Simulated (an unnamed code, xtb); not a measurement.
Molecule: CH₃AlF, charge 1, multiplicity 1. It need not be the lowest isomer of its formula. SMILES: [F][Al+][CH3]

Atoms: Al1, C2, H3, H4, H5, F6. Bonds: Al1-C2, Al1-F6, C2-H3, C2-H4, C2-H5.

Optimised bond lengths (Å) and angles (degrees) at several levels: GFN-FF with xtb; GFN1-xTB with xtb; GFN2-xTB with xtb; HF/def2-TZVP with the unnamed code; PBE/def2-TZVP with the unnamed code; r2SCAN/def2-TZVP with the unnamed code; B3LYP-D3(BJ)/def2-TZVP with the unnamed code.

```csv
coordinate,GFN-FF,GFN1-xTB,GFN2-xTB,HF/def2-TZVP,PBE/def2-TZVP,r2SCAN/def2-TZVP,B3LYP-D3(BJ)/def2-TZVP
Al1-C2,1.966,1.936,1.954,1.919,1.916,1.900,1.913
Al1-F6,1.733,1.599,1.620,1.579,1.619,1.604,1.606
C2-H3,1.092,1.095,1.098,1.084,1.100,1.093,1.092
C2-Al1-F6,180.0,180.0,179.2,180.0,180.0,180.0,180.0
Al1-C2-H3,111.0,107.2,108.9,109.0,108.6,109.2,108.7
H3-C2-H4,107.9,111.6,110.1,109.9,110.4,109.7,110.2
```
